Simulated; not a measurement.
Species: Pa. Configuration: [Rn] 5f2 6d1 7s2.

Method: Dirac Kohn-Sham, PBE, spin-unpolarised, spherical densities, point nucleus; open shells are shared between the two j in proportion to 2j + 1; computed with a radial shooting solver on a logarithmic mesh with Libxc functionals.

Energy parts (eV):
| part | energy |
|---|---|
| total | -742925.44 |
| kinetic | 906410.81 |
| electron-nucleus | -1914249.89 |
| Hartree | 277679.11 |
| exchange-correlation | -12765.46 |

Orbitals (lengths in bohr, moments of r in powers of bohr; r(90%) holds 90 % of the orbital's charge):
| orbital | occ. | eigenvalue (eV) | r(90%) | <r> |
|---|---|---|---|---|
| 1s1/2 | 2 | -112793.9 | 0.0256 | 0.01386 |
| 2s1/2 | 2 | -20976.44 | 0.0908 | 0.05744 |
| 2p1/2 | 2 | -20214.20 | 0.0788 | 0.04660 |
| 2p3/2 | 4 | -16586.60 | 0.0922 | 0.05670 |
| 3s1/2 | 2 | -5274.026 | 0.221 | 0.1495 |
| 3p1/2 | 2 | -4928.915 | 0.213 | 0.1406 |
| 3p3/2 | 4 | -4095.494 | 0.238 | 0.1588 |
| 3d3/2 | 4 | -3549.104 | 0.213 | 0.1370 |
| 3d5/2 | 6 | -3379.144 | 0.220 | 0.1424 |
| 4s1/2 | 2 | -1333.420 | 0.466 | 0.3256 |
| 4p1/2 | 2 | -1178.690 | 0.470 | 0.3242 |
| 4p3/2 | 4 | -962.6642 | 0.521 | 0.3605 |
| 4d3/2 | 4 | -716.2490 | 0.531 | 0.3579 |
| 4d5/2 | 6 | -676.4264 | 0.546 | 0.3688 |
| 4f5/2 | 6 | -352.9345 | 0.559 | 0.3597 |
| 4f7/2 | 8 | -342.6700 | 0.567 | 0.3651 |
| 5s1/2 | 2 | -293.2668 | 0.964 | 0.6826 |
| 5p1/2 | 2 | -233.8979 | 1.01 | 0.7117 |
| 5p3/2 | 4 | -183.6604 | 1.13 | 0.7909 |
| 5d3/2 | 4 | -97.0509 | 1.30 | 0.8914 |
| 5d5/2 | 6 | -89.6462 | 1.34 | 0.9199 |
| 5f5/2 | 0.857143 | -2.6431 | 2.64 | 1.591 |
| 5f7/2 | 1.14286 | -1.9465 | 2.78 | 1.659 |
| 6s1/2 | 2 | -45.4323 | 2.15 | 1.512 |
| 6p1/2 | 2 | -28.4995 | 2.44 | 1.697 |
| 6p3/2 | 4 | -20.3471 | 2.80 | 1.936 |
| 6d3/2 | 0.4 | -2.6554 | 5.09 | 3.220 |
| 6d5/2 | 0.6 | -2.1937 | 5.46 | 3.438 |
| 7s1/2 | 2 | -4.1702 | 6.05 | 4.139 |

The highest occupied level is 5f7/2 at -1.946 eV. For comparison, the ionisation energy in NIST's Atomic Spectra Database is 5.9 eV (semi-empirical). In exact Kohn-Sham theory the highest level is minus the ionisation energy, but local and semilocal functionals leave it too shallow, through self-interaction and a potential that decays too fast; potentials with the right tail come closer.

Beside tabulated values, note that spin-unpolarised runs miss the spin-polarisation part of the exchange energy of open shells.

Timing: the run behind this took 0.28 s (wall time) on one thread (processor not recorded).
